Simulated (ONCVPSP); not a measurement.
**Es: ONCV pseudisation with PBE, scalar-relativistic reference atom.**

The input file (ONCVPSP 4.0.1):

```
# ATOM AND REFERENCE CONFIGURATION
# atsym  z   nc   nv     iexc    psfile
  Es 99.00   13    4        4      upf
#
#   n    l    f
    1    0    2.00
    2    0    2.00
    2    1    6.00
    3    0    2.00
    3    1    6.00
    3    2   10.00
    4    0    2.00
    4    1    6.00
    4    2   10.00
    4    3   14.00
    5    0    2.00
    5    1    6.00
    5    2   10.00
    5    3   11.00
    6    0    2.00
    6    1    6.00
    7    0    1.50
#
# PSEUDOPOTENTIAL AND OPTIMIZATION
# lmax
    3
#
#   l,   rc,      ep,       ncon, nbas, qcut
    0    2.00    0.00    5    9    5.70
    1    2.15    0.00    4    8    5.80
    2    2.20    0.29    4    9    4.00
    3    1.05    0.00    3    7    9.70
#
# LOCAL POTENTIAL
# lloc, lpopt,  rc(5),   dvloc0
    3    5    1.05    0.00
#
# VANDERBILT-KLEINMAN-BYLANDER PROJECTORs
# l, nproj, debl
    0    2    4.00
    1    1    1.50
    2    2    0.90
    3    0    1.00
#
# MODEL CORE CHARGE
# icmod, fcfact, rcfact
    1    0.30    0.00
#
# LOG DERIVATIVE ANALYSIS
# epsh1, epsh2, depsh
   -4.00    5.00    0.02
#
# OUTPUT GRID
# rlmax, drl
    6.00    0.01
#
# TEST CONFIGURATIONS
# ncnf
    4
# nvcnf
#   n    l    f
    4
    5    3   11.00
    6    0    2.00
    6    1    6.00
    7    0    2.00
#
    4
    5    3   11.00
    6    0    2.00
    6    1    6.00
    7    0    1.00
#
    4
    5    3   11.00
    6    0    2.00
    6    1    6.00
    7    0    0.00
#
    5
    5    3   10.00
    6    0    2.00
    6    1    6.00
    7    0    2.00
    6    2    1.00
#
```

Command:

```bash
oncvpsp.x < Es.dat > Es.out
```

Output (shortened: citation, most of the input echo, consistency checks and plot data are left out):

```
ONCVPSP  (Optimized Norm-Conservinng Vanderbilt PSeudopotential)
scalar-relativistic version 4.0.1

#   n    l    f        energy (Ha)
    1    0    2.00    -5.1220918E+03
    2    0    2.00    -9.8570913E+02
    2    1    6.00    -7.9393391E+02
    3    0    2.00    -2.5462280E+02
    3    1    6.00    -2.0235167E+02
    3    2   10.00    -1.6247967E+02
    4    0    2.00    -6.7623450E+01
    4    1    6.00    -5.0627589E+01
    4    2   10.00    -3.5440143E+01
    4    3   14.00    -1.9982510E+01
    5    0    2.00    -1.5539470E+01
    5    1    6.00    -1.0117500E+01
    5    2   10.00    -4.9492842E+00
    5    3   11.00    -2.8455754E-01
    6    0    2.00    -2.2563660E+00
    6    1    6.00    -1.0201233E+00
    7    0    1.50    -2.4389286E-01

Reference configufation results
  iterations    35
  all-electron total energy (Ha)   -3.38309263D+04

Begin loop to  construct optimized pseudo wave functions
and semi-local pseudopoentials for all angular momenta

Calculating optimized projector #   1

 for l=   0

    Fraction of norm inside rc  0.946890
    Optimizing pswf for qcut=   5.71 a_B^-1,  ecut=  16.27 Ha
    Residual kinetic energy error=  1.88D-04 Ha

    Energy error per electron        Cutoff
         Ha          eV             Ha
         0.01000     0.27211       11.09
         0.00100     0.02721       14.07
         0.00010     0.00272       23.32
         0.00001     0.00027       55.97

Calculating optimized projector #   2

 for l=   0

    Fraction of norm inside rc  0.058124
    Optimizing pswf for qcut=   5.71 a_B^-1,  ecut=  16.27 Ha
    Residual kinetic energy error=  6.92D-05 Ha

    Energy error per electron        Cutoff
         Ha          eV             Ha
         0.01000     0.27211        8.69
         0.00100     0.02721       12.81
         0.00010     0.00272       16.09
         0.00001     0.00027       34.77

Calculating optimized projector #   1

 for l=   1

    Fraction of norm inside rc  0.836083
    Optimizing pswf for qcut=   5.80 a_B^-1,  ecut=  16.80 Ha
    Residual kinetic energy error=  9.78D-06 Ha

    Energy error per electron        Cutoff
         Ha          eV             Ha
         0.01000     0.27211        5.06
         0.00100     0.02721       11.46
         0.00010     0.00272       14.28
         0.00001     0.00027       17.45

WARNING wellstate: moderately localized bound state found for n= 6 l=  2
WARNING scattering state with energy  0.05000000
WARNING will be used for the first projector

   Wellstate for l =  2  n =  7
     eigenvalue =   0.0500
     asymptotic potential =   0.5500
     half-point radius = 14.9955

   Wellstate for l =  2  n =  7
     eigenvalue =   0.9500
     asymptotic potential =   1.4500
     half-point radius =  3.8414

Calculating optimized projector #   1

 for l=   2

    Fraction of norm inside rc  0.085691
    Optimizing pswf for qcut=   4.01 a_B^-1,  ecut=   8.03 Ha
    Residual kinetic energy error=  1.35D-05 Ha

    Energy error per electron        Cutoff
         Ha          eV             Ha
         0.01000     0.27211        3.43
         0.00100     0.02721        5.26
         0.00010     0.00272        6.83
         0.00001     0.00027        8.91

Calculating optimized projector #   2

 for l=   2

    Fraction of norm inside rc  0.243685
    Optimizing pswf for qcut=   4.01 a_B^-1,  ecut=   8.03 Ha
    Residual kinetic energy error=  1.98D-04 Ha

    Energy error per electron        Cutoff
         Ha          eV             Ha
         0.01000     0.27211        5.20
         0.00100     0.02721        6.87
         0.00010     0.00272        9.46
         0.00001     0.00027       21.06

Calculating optimized projector #   1

 for l=   3

    Fraction of norm inside rc  0.511270
    Optimizing pswf for qcut=   9.69 a_B^-1,  ecut=  46.94 Ha
    Residual kinetic energy error=  3.00D-02 Ha

    Energy error per electron        Cutoff
         Ha          eV             Ha
         0.01000     0.27211       76.10
         0.00100     0.02721      201.76

Construct Vanderbilt / Kleinmman-Bylander projectors

B matrix Hermiticity error, ll=   0
   1   2    2.3998E-04

  Orthonormal projector coefficients  1.8282E+01  2.2113E+00

B matrix Hermiticity error, ll=   2
   1   2   -4.0131E-05

  Orthonormal projector coefficients  8.9950E+00  5.0064E-01

Model core correction analysis
  based on d2Exc/dn_idn_j

d2excae - all-electron derivatives

   -1.496469D-02   -1.439677D-02   -1.005077D-02   -7.669552D-04
   -1.435487D-02   -2.144192D-02   -1.631369D-02   -8.597476D-04
   -1.005725D-02   -1.645339D-02   -1.764740D-02   -6.224268D-04
   -9.448409D-04   -1.101061D-03   -1.179369D-03   -1.989611D-04

d2excps - pseudofunction derivatives with no core correction

   -2.609281D-02   -2.124155D-02   -1.348939D-02   -1.326900D-03
   -2.119904D-02   -2.299048D-02   -1.739170D-02   -9.965459D-04
   -1.349612D-02   -1.753417D-02   -1.756716D-02   -7.505615D-04
   -1.508212D-03   -1.242516D-03   -1.318328D-03   -2.155613D-04

rms 2nd derivative error    3.926028E-03

Polynomial model core charge

d2excps - pseudofunction derivatives with core correction

   -1.657619D-02   -1.561854D-02   -1.123795D-02   -8.452668D-04
   -1.557672D-02   -1.905696D-02   -1.555629D-02   -7.043098D-04
   -1.124449D-02   -1.569595D-02   -1.663845D-02   -6.351517D-04
   -1.023076D-03   -9.455435D-04   -1.192012D-03   -1.885186D-04

rms 2nd derivative error    1.009825E-03

Pseudoatom total energy -144.365545

Diagnostic tests using Vanderbilt-Kleinman-Bylander pseudopotentials
  1 or more projectors used as specified by nproj input data

   l    rcore       rmatch      e in        delta e   norm test  slope test

   0   2.0043948   2.0652525  -2.2563660  -0.0000118   1.0000824   1.0000704
   0   2.0043948   2.0652525  -0.2438929   0.0000029   1.0000350   1.0000241

   1   2.1535702   2.2189572  -1.0201233  -0.0000019   0.9999971   1.0000034

   2   2.2057229   2.2726934   0.0500000   0.0000023   1.0000978   1.0000978
   2   2.2057229   2.2726934   0.9500000   0.0000003   1.0002360   1.0002360

   3   1.0505128   1.0824086  -0.2845575  -0.0002359   0.9999169   0.9993231

 Testing for bound ghosts
   n   l    E NL Schr. Eq   E Basis Diag.   E Cutoff

   1   0       -2.256378       -2.250668     87.36
       0                       -1.735271     87.36  WARNING - GHOST(-)
   2   0       -0.243890       -0.208693     87.36

       1                       -2.552149     48.16  WARNING - GHOST(-)
   2   1       -1.020125       -1.016195     48.16

   3   2       -0.121906       -0.106543     90.97

 Testing for highly-localized positive-energy ghosts
       l    <radius>/rc     E Basis Diag.   E Cutoff

       2        0.374690        2.738415     90.97  WARNING - GHOST(+)

Test configuration 0

   n   l     f        eae           eps        diff
   1   0  2.0000-5122.09178021
   2   0  2.0000 -985.70912837
   2   1  6.0000 -793.93390926
   3   0  2.0000 -254.62279957
   3   1  6.0000 -202.35166666
   3   2 10.0000 -162.47967351
   4   0  2.0000  -67.62344999
   4   1  6.0000  -50.62758897
   4   2 10.0000  -35.44014320
   4   3 14.0000  -19.98251023
   5   0  2.0000  -15.53946991
   5   1  6.0000  -10.11750041
   5   2 10.0000   -4.94928416
   5   3 11.0000   -0.28455754   -0.28479341   -2.36D-04
   6   0  2.0000   -2.25636602   -2.25637784   -1.18D-05
   6   1  6.0000   -1.02012331   -1.02012525   -1.94D-06
   7   0  1.5000   -0.24389286   -0.24388994    2.93D-06

    Total energies and differences
      AE_ref= -3.38309263D+04  AE_tst= -3.38309263D+04  dif=  0.00D+00
      PS_ref= -1.44365545D+02  PS_tst= -1.44365545D+02  dif=  5.68D-14
      PSP excitation error= -5.68D-14

Test configuration 1

   n   l     f        eae           eps        diff
   1   0  2.0000-5121.97361717
   2   0  2.0000 -985.59135241
   2   1  6.0000 -793.81612780
   3   0  2.0000 -254.50536421
   3   1  6.0000 -202.23423365
   3   2 10.0000 -162.36223196
   4   0  2.0000  -67.50596161
   4   1  6.0000  -50.51009204
   4   2 10.0000  -35.32264959
   4   3 14.0000  -19.86505281
   5   0  2.0000  -15.42192796
   5   1  6.0000   -9.99986697
   5   2 10.0000   -4.83148706
   5   3 11.0000   -0.16644394   -0.16668406   -2.40D-04
   6   0  2.0000   -2.13750386   -2.13757665   -7.28D-05
   6   1  6.0000   -0.90136860   -0.90141300   -4.44D-05
   7   0  2.0000   -0.14731087   -0.14730791    2.96D-06

    Total energies and differences
      AE_ref= -3.38309263D+04  AE_tst= -3.38310237D+04  dif= -9.74D-02
      PS_ref= -1.44365545D+02  PS_tst= -1.44463021D+02  dif= -9.75D-02
      PSP excitation error=  7.26D-05

Test configuration 2

   n   l     f        eae           eps        diff
   1   0  2.0000-5122.22116131
   2   0  2.0000 -985.83797903
   2   1  6.0000 -794.06276565
   3   0  2.0000 -254.75119408
   3   1  6.0000 -202.48005763
   3   2 10.0000 -162.60807591
   4   0  2.0000  -67.75191116
   4   1  6.0000  -50.75606012
   4   2 10.0000  -35.56860915
   4   3 14.0000  -20.11092834
   5   0  2.0000  -15.66798689
   5   1  6.0000  -10.24613026
   5   2 10.0000   -5.07811278
   5   3 11.0000   -0.41365368   -0.41389773   -2.44D-04
   6   0  2.0000   -2.38642597   -2.38636425    6.17D-05
   6   1  6.0000   -1.14971590   -1.14965461    6.13D-05
   7   0  1.0000   -0.34764370   -0.34764009    3.61D-06

    Total energies and differences
      AE_ref= -3.38309263D+04  AE_tst= -3.38307789D+04  dif=  1.47D-01
      PS_ref= -1.44365545D+02  PS_tst= -1.44217943D+02  dif=  1.48D-01
      PSP excitation error= -1.12D-04

Test configuration 3

   n   l     f        eae           eps        diff
   1   0  2.0000-5122.50818889
   2   0  2.0000 -986.12352127
   2   1  6.0000 -794.34831960
   3   0  2.0000 -255.03548598
   3   1  6.0000 -202.76433851
   3   2 10.0000 -162.89238817
   4   0  2.0000  -68.03637061
   4   1  6.0000  -51.04054202
   4   2 10.0000  -35.85307439
   4   3 14.0000  -20.39526464
   5   0  2.0000  -15.95254593
   5   1  6.0000  -10.53096650
   5   2 10.0000   -5.36342455
   5   3 11.0000   -0.69914656   -0.69947148   -3.25D-04
   6   0  2.0000   -2.67433431   -2.67410668    2.28D-04
   6   1  6.0000   -1.43517667   -1.43492649    2.50D-04

    Total energies and differences
      AE_ref= -3.38309263D+04  AE_tst= -3.38303202D+04  dif=  6.06D-01
      PS_ref= -1.44365545D+02  PS_tst= -1.43759010D+02  dif=  6.07D-01
      PSP excitation error= -4.37D-04

Test configuration 4

   n   l     f        eae           eps        diff
   1   0  2.0000-5122.17111099
   2   0  2.0000 -985.79727570
   2   1  6.0000 -794.02166902
   3   0  2.0000 -254.72196279
   3   1  6.0000 -202.45088936
   3   2 10.0000 -162.57844689
   4   0  2.0000  -67.72131787
   4   1  6.0000  -50.72508811
   4   2 10.0000  -35.53764434
   4   3 14.0000  -20.08118519
   5   0  2.0000  -15.63480891
   5   1  6.0000  -10.20900516
   5   2 10.0000   -5.03299304
   5   3 10.0000   -0.33221675   -0.33765366   -5.44D-03
   6   0  2.0000   -2.28620691   -2.29184426   -5.64D-03
   6   1  6.0000   -1.01647399   -1.01815499   -1.68D-03
   7   0  2.0000   -0.17572091   -0.17615574   -4.35D-04
   6   2  1.0000   -0.06269133   -0.06182668    8.65D-04

    Total energies and differences
      AE_ref= -3.38309263D+04  AE_tst= -3.38308149D+04  dif=  1.11D-01
      PS_ref= -1.44365545D+02  PS_tst= -1.44253181D+02  dif=  1.12D-01
      PSP excitation error= -9.15D-04
```

Note: ghosts flagged at negative energy: s at -47.2 eV, p at -69.4 eV; GHOST(+) flagged for d at 74.5 eV. A true bound ghost makes a file unfit for plane-wave use.

The run took about 5.5 s on one core of a shared server CPU.
